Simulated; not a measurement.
Results of a calculation; reference values are marked as such.
Sr+, configuration [Kr] 5s1.

Code: a radial shooting solver on a logarithmic mesh with Libxc functionals. Model: Dirac Kohn-Sham, exchange-only LDA, spin-unpolarised, spherical densities, finite nucleus; Fermi nuclear charge, rms radius 4.224 fm.

Energy parts (Ry):
| part | energy |
|---|---|
| total | -6344.89505 |
| kinetic | 6538.66241 |
| electron-nucleus | -15313.76150 |
| Hartree | 2625.63980 |
| exchange | -195.43576 |

Orbitals (lengths in bohr, moments of r in powers of bohr):
orbital  occ.  eigenvalue (Ry)       <r^4>
1s1/2       2        -1169.351  0.00001107
2s1/2       2        -158.6252    0.002130
2p1/2       2        -144.5036    0.001439
2p3/2       4        -139.4859    0.001579
3s1/2       2        -24.77722      0.1226
3p1/2       2        -19.64838      0.1337
3p3/2       4        -18.87781      0.1452
3d3/2       4         -9.83842      0.1856
3d5/2       6         -9.70391      0.1909
4s1/2       2         -3.36726       6.822
4p1/2       2         -2.10061       12.53
4p3/2       4         -2.01385       13.71
4d3/2       0         -0.43553       222.0
4d5/2       0         -0.43106       229.5
4f5/2       0         -0.07345       71090
4f7/2       0         -0.07345       71090
5s1/2       1         -0.56678       466.4
5p1/2       0         -0.36157        1169
5p3/2       0         -0.35378        1246
6s1/2       0         -0.17938       12360

The highest occupied level is 5s1/2 at -7.711 eV. The electron density at the nucleus is 6.069e+04 e/bohr^3. The density falls to 0.001 e/bohr^3 at r = 4.48 bohr. Summed over all electrons, <r^2> = 44.33 bohr^2, which gives a Langevin (diamagnetic) susceptibility term of -35.1 x 10^-6 cm^3/mol.

The calculation behind this took 0.13 s of wall time on one thread (processor not recorded).
